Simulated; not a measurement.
Molecular dynamics of CH₈BNSi

input.yaml

```yaml
crystal:
  periodic: [false, false, false]
  atoms:
    - { symbol: B, position_ang: [0.975621, 0.9604, 1.084693] }
    - { symbol: "N", position_ang: [0.292689, 0.243918, 0.124107] }
    - { symbol: C, position_ang: [-1.102615, -0.172523, 0.349352] }
    - { symbol: Si, position_ang: [1.188399, -0.602811, -1.187253] }
    - { symbol: H, position_ang: [2.1108, 1.138377, 1.046178] }
    - { symbol: H, position_ang: [0.263429, 1.379239, 1.920203] }
    - { symbol: H, position_ang: [-1.371733, 0.478163, 1.198807] }
    - { symbol: H, position_ang: [-1.736591, -0.078585, -0.545192] }
    - { symbol: H, position_ang: [-1.133332, -1.227568, 0.609541] }
    - { symbol: H, position_ang: [0.759775, -2.020595, -1.295455] }
    - { symbol: H, position_ang: [2.590594, -0.417505, -0.95179] }
    - { symbol: H, position_ang: [0.823258, -0.025383, -2.467929] }
basis:
  gaussian: { orbitals: STO-3G }
hamiltonian:
  xc: pbe0
  dispersion: d4
md:
  timestep: 0.25
  n_steps: 100
  ensemble: nvt_langevin
  temperature: 300.0
  initial_velocities: maxwell_boltzmann
  seed: 442521
  friction: 0.05
  temperature_schedule:
    - { n_steps: 25, end_temperature: 300.0 }
    - { n_steps: 75, end_temperature: 75.0 }
scf:
  lower_state_search: "off"
```

Run as:

```bash
$ dft run input.yaml --threads 1 --pin off --max-ram 2048MiB --backend cpu --events-out ev --progress --plain --runs-dir out
```

It goes on from the last frame of an earlier run, with new velocities.

Output, in part (one step line in 2, the closing report, with atoms numbered from 0):

```
md step     0: t =     0.00 fs  T =   275.0 K (target 300.0 K)  F+E_penalty+E_count = -11073.40727400 eV  E_kin = 0.426558 eV  (12 SCF iters)
md step     2: t =     0.50 fs  T =   307.7 K (target 300.0 K)  F+E_penalty+E_count = -11073.43607225 eV  E_kin = 0.477238 eV  (12 SCF iters)
md step     4: t =     1.00 fs  T =   313.7 K (target 300.0 K)  F+E_penalty+E_count = -11073.45057964 eV  E_kin = 0.486521 eV  (12 SCF iters)
md step     6: t =     1.50 fs  T =   332.2 K (target 300.0 K)  F+E_penalty+E_count = -11073.45417054 eV  E_kin = 0.515239 eV  (12 SCF iters)
md step     8: t =     2.00 fs  T =   313.6 K (target 300.0 K)  F+E_penalty+E_count = -11073.44912212 eV  E_kin = 0.486475 eV  (13 SCF iters)
md step    10: t =     2.50 fs  T =   295.3 K (target 300.0 K)  F+E_penalty+E_count = -11073.44387353 eV  E_kin = 0.458049 eV  (13 SCF iters)
md step    12: t =     3.00 fs  T =   279.1 K (target 300.0 K)  F+E_penalty+E_count = -11073.43621182 eV  E_kin = 0.432854 eV  (13 SCF iters)
md step    14: t =     3.50 fs  T =   260.1 K (target 300.0 K)  F+E_penalty+E_count = -11073.42999628 eV  E_kin = 0.403417 eV  (12 SCF iters)
md step    16: t =     4.00 fs  T =   280.9 K (target 300.0 K)  F+E_penalty+E_count = -11073.42884242 eV  E_kin = 0.435709 eV  (12 SCF iters)
md step    18: t =     4.50 fs  T =   258.6 K (target 300.0 K)  F+E_penalty+E_count = -11073.42324844 eV  E_kin = 0.401097 eV  (12 SCF iters)
md step    20: t =     5.00 fs  T =   230.6 K (target 300.0 K)  F+E_penalty+E_count = -11073.41542265 eV  E_kin = 0.357667 eV  (12 SCF iters)
md step    22: t =     5.50 fs  T =   242.0 K (target 300.0 K)  F+E_penalty+E_count = -11073.40937041 eV  E_kin = 0.375411 eV  (12 SCF iters)
md step    24: t =     6.00 fs  T =   250.4 K (target 300.0 K)  F+E_penalty+E_count = -11073.40796133 eV  E_kin = 0.388431 eV  (13 SCF iters)
md step    26: t =     6.50 fs  T =   233.3 K (target 298.5 K)  F+E_penalty+E_count = -11073.40001506 eV  E_kin = 0.361863 eV  (12 SCF iters)
md step    28: t =     7.00 fs  T =   222.2 K (target 292.5 K)  F+E_penalty+E_count = -11073.39412877 eV  E_kin = 0.344719 eV  (12 SCF iters)
md step    30: t =     7.50 fs  T =   205.2 K (target 286.5 K)  F+E_penalty+E_count = -11073.39025976 eV  E_kin = 0.318254 eV  (12 SCF iters)
md step    32: t =     8.00 fs  T =   220.4 K (target 280.5 K)  F+E_penalty+E_count = -11073.39336607 eV  E_kin = 0.341828 eV  (12 SCF iters)
md step    34: t =     8.50 fs  T =   184.9 K (target 274.5 K)  F+E_penalty+E_count = -11073.39881200 eV  E_kin = 0.286864 eV  (12 SCF iters)
md step    36: t =     9.00 fs  T =   218.3 K (target 268.5 K)  F+E_penalty+E_count = -11073.41477507 eV  E_kin = 0.338558 eV  (12 SCF iters)
md step    38: t =     9.50 fs  T =   213.1 K (target 262.5 K)  F+E_penalty+E_count = -11073.43134324 eV  E_kin = 0.330536 eV  (12 SCF iters)
md step    40: t =    10.00 fs  T =   226.4 K (target 256.5 K)  F+E_penalty+E_count = -11073.44615109 eV  E_kin = 0.351100 eV  (12 SCF iters)
md step    42: t =    10.50 fs  T =   228.7 K (target 250.5 K)  F+E_penalty+E_count = -11073.46223542 eV  E_kin = 0.354794 eV  (12 SCF iters)
md step    44: t =    11.00 fs  T =   230.6 K (target 244.5 K)  F+E_penalty+E_count = -11073.47705709 eV  E_kin = 0.357761 eV  (12 SCF iters)
md step    46: t =    11.50 fs  T =   219.1 K (target 238.5 K)  F+E_penalty+E_count = -11073.49512415 eV  E_kin = 0.339912 eV  (12 SCF iters)
md step    48: t =    12.00 fs  T =   224.2 K (target 232.5 K)  F+E_penalty+E_count = -11073.50987022 eV  E_kin = 0.347702 eV  (13 SCF iters)
md step    50: t =    12.50 fs  T =   221.9 K (target 226.5 K)  F+E_penalty+E_count = -11073.51918985 eV  E_kin = 0.344193 eV  (13 SCF iters)
md step    52: t =    13.00 fs  T =   214.4 K (target 220.5 K)  F+E_penalty+E_count = -11073.52371876 eV  E_kin = 0.332629 eV  (13 SCF iters)
md step    54: t =    13.50 fs  T =   224.7 K (target 214.5 K)  F+E_penalty+E_count = -11073.52256996 eV  E_kin = 0.348499 eV  (13 SCF iters)
md step    56: t =    14.00 fs  T =   218.6 K (target 208.5 K)  F+E_penalty+E_count = -11073.51639333 eV  E_kin = 0.339061 eV  (13 SCF iters)
md step    58: t =    14.50 fs  T =   233.2 K (target 202.5 K)  F+E_penalty+E_count = -11073.50597052 eV  E_kin = 0.361659 eV  (12 SCF iters)
md step    60: t =    15.00 fs  T =   234.2 K (target 196.5 K)  F+E_penalty+E_count = -11073.50054209 eV  E_kin = 0.363260 eV  (12 SCF iters)
md step    62: t =    15.50 fs  T =   216.2 K (target 190.5 K)  F+E_penalty+E_count = -11073.49860317 eV  E_kin = 0.335420 eV  (12 SCF iters)
md step    64: t =    16.00 fs  T =   208.3 K (target 184.5 K)  F+E_penalty+E_count = -11073.49745736 eV  E_kin = 0.323069 eV  (12 SCF iters)
md step    66: t =    16.50 fs  T =   198.2 K (target 178.5 K)  F+E_penalty+E_count = -11073.49696750 eV  E_kin = 0.307378 eV  (12 SCF iters)
md step    68: t =    17.00 fs  T =   185.7 K (target 172.5 K)  F+E_penalty+E_count = -11073.49841850 eV  E_kin = 0.288020 eV  (12 SCF iters)
md step    70: t =    17.50 fs  T =   199.4 K (target 166.5 K)  F+E_penalty+E_count = -11073.50118159 eV  E_kin = 0.309358 eV  (12 SCF iters)
md step    72: t =    18.00 fs  T =   209.1 K (target 160.5 K)  F+E_penalty+E_count = -11073.49841528 eV  E_kin = 0.324389 eV  (12 SCF iters)
md step    74: t =    18.50 fs  T =   202.2 K (target 154.5 K)  F+E_penalty+E_count = -11073.49013279 eV  E_kin = 0.313601 eV  (12 SCF iters)
md step    76: t =    19.00 fs  T =   183.6 K (target 148.5 K)  F+E_penalty+E_count = -11073.47490666 eV  E_kin = 0.284853 eV  (12 SCF iters)
md step    78: t =    19.50 fs  T =   191.6 K (target 142.5 K)  F+E_penalty+E_count = -11073.45331520 eV  E_kin = 0.297193 eV  (12 SCF iters)
md step    80: t =    20.00 fs  T =   186.1 K (target 136.5 K)  F+E_penalty+E_count = -11073.43171336 eV  E_kin = 0.288700 eV  (11 SCF iters)
md step    82: t =    20.50 fs  T =   166.9 K (target 130.5 K)  F+E_penalty+E_count = -11073.41582720 eV  E_kin = 0.258809 eV  (12 SCF iters)
md step    84: t =    21.00 fs  T =   156.4 K (target 124.5 K)  F+E_penalty+E_count = -11073.40478615 eV  E_kin = 0.242612 eV  (12 SCF iters)
md step    86: t =    21.50 fs  T =   149.5 K (target 118.5 K)  F+E_penalty+E_count = -11073.39740272 eV  E_kin = 0.231896 eV  (12 SCF iters)
md step    88: t =    22.00 fs  T =   147.6 K (target 112.5 K)  F+E_penalty+E_count = -11073.39084730 eV  E_kin = 0.228935 eV  (12 SCF iters)
md step    90: t =    22.50 fs  T =   141.4 K (target 106.5 K)  F+E_penalty+E_count = -11073.38679849 eV  E_kin = 0.219292 eV  (12 SCF iters)
md step    92: t =    23.00 fs  T =   141.1 K (target 100.5 K)  F+E_penalty+E_count = -11073.38863089 eV  E_kin = 0.218890 eV  (12 SCF iters)
md step    94: t =    23.50 fs  T =   142.8 K (target 94.5 K)  F+E_penalty+E_count = -11073.39786188 eV  E_kin = 0.221486 eV  (13 SCF iters)
md step    96: t =    24.00 fs  T =   152.7 K (target 88.5 K)  F+E_penalty+E_count = -11073.41396579 eV  E_kin = 0.236790 eV  (13 SCF iters)
md step    98: t =    24.50 fs  T =   148.8 K (target 82.5 K)  F+E_penalty+E_count = -11073.43218349 eV  E_kin = 0.230826 eV  (13 SCF iters)
md step   100: t =    25.00 fs  T =   168.9 K (target 76.5 K)  F+E_penalty+E_count = -11073.45462239 eV  E_kin = 0.262011 eV  (13 SCF iters)
Total energy: -11073.45463938 eV, -406.9419521399 hartree
Atom 0 at     0.902239     1.007062     1.110976 Å, force    -0.430856     0.039952    -0.428788 eV/Å
Atom 1 at     0.313467     0.217568     0.123507 Å, force     1.201172    -0.819430     0.234337 eV/Å
Atom 2 at    -1.063817    -0.294137     0.211057 Å, force    -1.552756     1.797555     2.879568 eV/Å
Atom 3 at     1.170577    -0.600324    -1.220983 Å, force    -0.392872     0.216489     0.454088 eV/Å
Atom 4 at     2.024767     1.269290     0.933444 Å, force     0.175184     0.143003     0.224688 eV/Å
Atom 5 at     0.284951     1.443213     2.030106 Å, force     0.245003    -0.364879    -0.476453 eV/Å
Atom 6 at    -1.541134     0.328500     1.040178 Å, force     0.231900    -0.967512    -1.098771 eV/Å
Atom 7 at    -1.591026    -0.039055    -0.701366 Å, force    -0.582651    -0.372676    -0.747819 eV/Å
Atom 8 at    -1.214654    -1.359653     0.517134 Å, force     0.566800     0.411140    -0.623372 eV/Å
Atom 9 at     0.682866    -1.953333    -1.162046 Å, force     0.197465    -0.215978    -0.130041 eV/Å
Atom 10 at     2.586912    -0.507507    -1.052750 Å, force     0.338457     0.014109     0.010022 eV/Å
Atom 11 at     0.737616    -0.009150    -2.453608 Å, force     0.003154     0.118226    -0.297461 eV/Å
Dipole moment:    -0.125344    -0.332767    -0.341898 e Å
```

The run went to its last step. The schedule's set-point averaged 150 K over the second half and the system 187 K, so it lags behind the ramp. A run of 0.025 ps of so small a system gives no equilibrium averages. Limits of this set-up: minimal basis.

The same pairs are bonded in the first frame and the last. Pairs count as bonded within 1.25 times the sum of covalent radii (0.12 Å more for H–H).

Last frame:

```xyz
12
Properties=species:S:1:pos:R:3
B 0.902 1.007 1.111
N 0.314 0.218 0.123
C -1.064 -0.294 0.211
Si 1.171 -0.600 -1.221
H 2.025 1.269 0.933
H 0.285 1.443 2.030
H -1.541 0.329 1.040
H -1.591 -0.039 -0.701
H -1.215 -1.360 0.517
H 0.683 -1.953 -1.162
H 2.587 -0.507 -1.053
H 0.738 -0.009 -2.454
```

Run time: 110 s on 1 thread of Arm Neoverse V2, with other jobs on the host, peak memory 0.19 GiB.
